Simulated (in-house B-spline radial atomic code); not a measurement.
Atomic self-consistent-field run: neutral actinium. Level of theory: scalar-relativistic (X2C) r2SCAN0, spin-polarised, spherical fractional occupations, Fermi nucleus of rms radius 5.66974 fm; calculated with a radial B-spline atomic code at the basis-set limit.

Command:
```bash
python run_scf.py task.json out
```
Settings (nuclear radius in fm, mass in u):
```
Z                89
configuration    [Rn] 6d1 7s2
hamiltonian      x2c
method           r2scan0
spin_polarised   True
nucleus          fermi
rms_radius       5.66974
atomic_mass      227.02775
speed_of_light   137.035999084
```

Output (hartree, bohr):
```
 radial grid: 76 intervals, B-splines of order 8, outer radius 50 bohr

 iter        energy (Eh)    residual
    1      -25711.311899    2.23e-01
    2      -25711.331970    2.72e-03
    3      -25711.332230    1.27e-03
    4      -25711.332245    6.62e-04
    5      -25711.332250    1.59e-04
    6      -25711.332251    5.24e-05
    7      -25711.332251    3.28e-05
    8      -25711.332251    8.23e-06
    9      -25711.332251    1.11e-06
   10      -25711.332251    4.16e-07

 total energy                    -25711.33225
 kinetic                           30968.7598
 electron-nucleus                 -65915.5000
 Hartree                            9691.7387
 exact exchange                     -112.4178
 exchange-correlation               -343.9130

 orbital      occ     eigenvalue          <r>       <r^2>       <1/r>       r_max
 1s up      1.000     -3926.4114    0.0134108 0.000258429     132.366    0.007557
 1s down    1.000     -3926.4115    0.0134108 0.000258429     132.366    0.007557
 2s up      1.000      -727.1438    0.0592053  0.00422563       31.54     0.05057
 2s down    1.000      -727.1432    0.0592052  0.00422562       31.54     0.05057
 2p up      3.000      -615.0834    0.0548357  0.00370146      23.694      0.0422
 2p down    3.000      -615.0829    0.0548357  0.00370146      23.694      0.0422
 3s up      1.000      -182.5102     0.154477   0.0274711     11.1927      0.1436
 3s down    1.000      -182.5101     0.154477    0.027471     11.1927      0.1436
 3p up      3.000      -150.7647      0.15755   0.0289256      9.1421      0.1449
 3p down    3.000      -150.7646     0.157549   0.0289256     9.14211      0.1449
 3d up      5.000      -119.7751     0.144201    0.024327      8.3081      0.1187
 3d down    5.000      -119.7747     0.144201    0.024327     8.30809      0.1187
 4s up      1.000       -45.9985     0.337528    0.128702      4.6836      0.3209
 4s down    1.000       -45.9981     0.337529    0.128703     4.68356      0.3209
 4p up      3.000       -35.4767     0.360597    0.147836     3.96194      0.3399
 4p down    3.000       -35.4764     0.360598    0.147836     3.96192      0.3399
 4d up      5.000       -23.7720     0.377036    0.163775     3.52031      0.3449
 4d down    5.000       -23.7715     0.377038    0.163776     3.52027      0.3449
 5s up      1.000       -10.0329     0.717536    0.575402     2.00288      0.6766
 5s down    1.000       -10.0312     0.717558    0.575456     2.00289      0.6765
 5p up      3.000        -6.8147     0.803548    0.724737     1.69218      0.7471
 5p down    3.000        -6.8130     0.803645     0.72494     1.69202      0.7471
 4f up      7.000       -11.4368     0.378941    0.168899     3.15086       0.303
 4f down    7.000       -11.4363     0.378936    0.168892     3.15089       0.303
 5d up      5.000        -3.1143     0.961914     1.05273     1.37129      0.8572
 5d down    5.000        -3.1129      0.96206     1.05297     1.37099      0.8573
 6s up      1.000        -1.6195      1.61778     2.92657    0.823392       1.474
 6s down    1.000        -1.6152      1.61178     2.90307    0.826666       1.473
 6p up      3.000        -0.8352      1.97955     4.41746    0.652195       1.749
 6p down    3.000        -0.8214      1.96348     4.34354    0.658182       1.742
 6d up      1.000        -0.0725      3.65687     16.0391    0.355645       2.696
 7s up      1.000        -0.1750      4.32913     21.0958    0.291352       3.776
 7s down    1.000        -0.1588      4.48281     22.6622    0.279755       3.861
```

Time taken, with all properties: 1.4 s on 1 thread of Intel(R) Xeon(R) Platinum 8259CL CPU @ 2.50GHz, with other jobs on the host.

Caution: exact exchange at fractional occupations of open shells leaves self-interaction of up to several eV.

One-electron X2C: radii and densities carry no picture-change correction, so inner-shell <1/r> comes out high (for 1s by about 2 % at Z = 33, 5 % at 54, 10 % at 75, 30 % at 118) and <r> low.
